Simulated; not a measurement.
Ideal-gas functions of `[F][InH][Cl]` at 600 K and 1 bar, from a frequency run at PBE0-D4/def2-TZVP.

Molar mass 170.28 g/mol, point group Cs (symmetry number 1), electronic degeneracy 1, moments of inertia 49.039, 179.518, 228.556 u Å². Harmonic wavenumbers (cm⁻¹, unscaled): 128, 366, 392, 437, 604, 1921.

Use S(trans) = R[1.5 ln M + 2.5 ln T − 1.1517]; rotational temperatures θ = 24.2544 K / I; S(rot) = R[ln(√π/σ · √(T³/θAθBθC)) + 1.5]; for each mode x = 1.438777 ν̃/T, S = R[x/(eˣ − 1) − ln(1 − e⁻ˣ)] and H = RT x/(eˣ − 1); 1 cm⁻¹ = 0.0119627 kJ/mol; R = 8.31446 J/(mol·K).

Q: By hand: the entropy, in J/(mol·K).

A: Translation 187.5. Rotation: θ = 0.4946, 0.1351, 0.1061 K, giving 117.6. Vibration, mode by mode: 18.17, 9.66, 9.13, 8.30, 5.93, 0.47, in all 51.6. Electronic 0.0. Sum 356.7 J/(mol·K).

Q: By hand: H − E and G − E in kJ/mol, counted from the electronic energy.

A: Zero-point energy ½ × 3848 × 0.0119627 = 23.0; thermal vibration 15.7; translation, rotation and pV give 4 RT = 20.0. H − E = 58.7 kJ/mol, and G − E = 58.7 − 600 × 356.7/1000 = -155.3 kJ/mol.

Vibration gives 14 % of the entropy, 18.2 J/(mol·K) of it from the mode under 150 cm⁻¹: soft modes count most, and the harmonic formula is weakest for them.

Wall times of runs on this molecule (4 atoms): PBE0-D4/def2-TZVP relaxation, 4.7 s; PBE0-D4/def2-TZVP vibrational analysis, 14 s. They ran on 2 threads (processor not recorded). The program was a development build.
